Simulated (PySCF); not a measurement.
Members of one family of related compounds. Computed with TDDFT PBE0/def2-SVPD, vertical, gas phase, core orbitals frozen in the response (PySCF). Geometries: PBE0-D3(BJ)/def2-SVP; one conformer of each isolated species. Triplets are in the Tamm–Dancoff approximation.

Question: Rank by computed LUMO energy, highest first.
A. `C[SiH2]C([SiH3])[SiH3]`
B. `CS[SiH2]C([SiH3])[SiH3]`
C. `CC(=O)[SiH2]C([SiH3])[SiH3]`
D. `NC[SiH2]C([SiH3])[SiH3]`

Answer: A (0.12 eV), D (-0.03 eV), B (-0.29 eV), C (-1.42 eV).

```json
{"SMILES": "C[SiH2]C([SiH3])[SiH3]", "LUMO (eV)": "0.12", "T1 (eV)": "7.15", "HOMO (eV)": "-8.52", "S1 (eV)": "7.46", "first f ≥ 0.01 (nm)": "166", "S1 mainly": "H→L (96%)"}
{"SMILES": "NC[SiH2]C([SiH3])[SiH3]", "LUMO (eV)": "-0.03", "T1 (eV)": "5.22", "HOMO (eV)": "-6.59", "S1 (eV)": "5.47", "first f ≥ 0.01 (nm)": "227", "S1 mainly": "H→L (82%)"}
{"SMILES": "CS[SiH2]C([SiH3])[SiH3]", "LUMO (eV)": "-0.29", "T1 (eV)": "5.00", "HOMO (eV)": "-6.95", "S1 (eV)": "5.32", "first f ≥ 0.01 (nm)": "209", "S1 mainly": "H→L (92%)"}
{"SMILES": "CC(=O)[SiH2]C([SiH3])[SiH3]", "LUMO (eV)": "-1.42", "T1 (eV)": "2.87", "HOMO (eV)": "-7.09", "S1 (eV)": "3.56", "first f ≥ 0.01 (nm)": "181", "S1 mainly": "H→L (98%)"}
```

H and L stand for HOMO and LUMO.

Without π bonds the low states are Rydberg-like; a valence basis with one diffuse set may place them up to an eV too high.

Time and hardware: 4 timed runs behind this (TDDFT PBE0/def2-SVPD; inputs of 17 to 19 atoms) took 97 s to 3.7 min of wall time each, on one thread of various Arm Neoverse processors. The hosts were shared with other jobs, which can slow a run.
